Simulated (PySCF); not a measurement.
All of these have the formula C7H8. Theory: TDDFT wB97X-D/def2-SVPD, vertical, gas phase, core orbitals frozen in the response (PySCF 2.14.0, density-fitted response routines). Geometries: GFN2-xTB; one conformer of each isolated species. Triplets are in the Tamm–Dancoff approximation. 'Strongest' means the level of largest summed f among the lowest 8 singlets; it needn't be the same kind of state in each.

Question: Rank by computed lowest singlet excitation energy, highest first.
A. `CC1=CC=CC=C1`
B. `C#CCC(=C)C=C`
C. `C#CC(=C)CC=C`
D. `C=C1C=CC=C1C`

Answer: B (5.87 eV), C (5.66 eV), A (5.49 eV), D (3.33 eV).

```csv
SMILES,S1 (eV),first f ≥ 0.01 (nm),gap (eV),α (au),f (strongest),S1 mainly
C#CCC(=C)C=C,5.87,211,9.48,83.5,0.50,H→L (96%)
C#CC(=C)CC=C,5.66,215,9.73,83.9,0.23,H-2→L (71%)
Cc1ccccc1,5.49,200,10.30,78.9,0.74,H→L (49%)
C=C1C=CC=C1C,3.33,372,7.78,82.2,0.39,H→L (99%)
```

H and L stand for HOMO and LUMO.

- `C#CCC(=C)C=C`: Löwdin shares by element: HOMO carbon 85% or more; LUMO carbon 78% or more (atoms not listed hold the other 22%).
- `C#CC(=C)CC=C`: Löwdin shares by element: HOMO carbon 85% or more; LUMO carbon 75% or more (atoms not listed hold the other 25%).
- `Cc1ccccc1`: Löwdin shares by element: HOMO carbon 67% or more (atoms not listed hold the other 33%); LUMO carbon 66% or more (atoms not listed hold the other 34%).
- `C=C1C=CC=C1C`: Löwdin shares by element: HOMO carbon 82% or more (atoms not listed hold the other 18%); LUMO carbon 65% or more (atoms not listed hold the other 35%).

Time and hardware: 4 timed runs behind this (TDDFT wB97X-D/def2-SVPD; inputs of 15 atoms) took 33 to 49 s of wall time each, on one thread of Arm Neoverse V1 (where recorded). Some hosts were shared with other jobs.
